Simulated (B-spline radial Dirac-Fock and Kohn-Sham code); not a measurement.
**The free thorium atom: differential elastic cross section for electrons at 10 keV**

Method: relativistic (Dirac) partial waves in the static field of the Dirac-Fock atom with Furness-McCarthy exchange, without polarisation or absorption potentials. Computed with a radial atomic solver.

```tsv
θ (°)	dσ/dΩ (a₀²/sr)	Sherman function
0	933	0.000
1	603	0.000
2	247	0.000
3	106	0.000
5	28.4	0.000
7	10.7	0.000
10	3.69	0.000
15	1.12	0.003
20	0.481	0.009
25	0.249	0.013
30	0.150	0.007
40	0.0694	-0.034
50	0.0398	-0.063
60	0.0258	-0.017
70	0.0176	0.094
80	0.0120	0.211
90	0.00819	0.250
100	0.00610	0.116
110	0.00568	-0.153
120	0.00677	-0.326
130	0.00904	-0.335
140	0.0120	-0.271
150	0.0151	-0.194
160	0.0177	-0.123
170	0.0195	-0.059
180	0.0202	0.000
```

The total elastic cross section is 4.82 a₀², the first transport cross section 0.192 a₀² and the second, weighted with (3/2) sin²θ, 0.288 a₀². The mean deflection is ⟨1 − cos θ⟩ = 0.0398, and 1.2 % of the collisions scatter beyond 90°.

On this grid of angles the cross section has a minimum near 110°.

Phase shifts modulo π (rad) for κ = −1 to −5: 1.465, -0.379, 1.441, 0.450, -0.270.
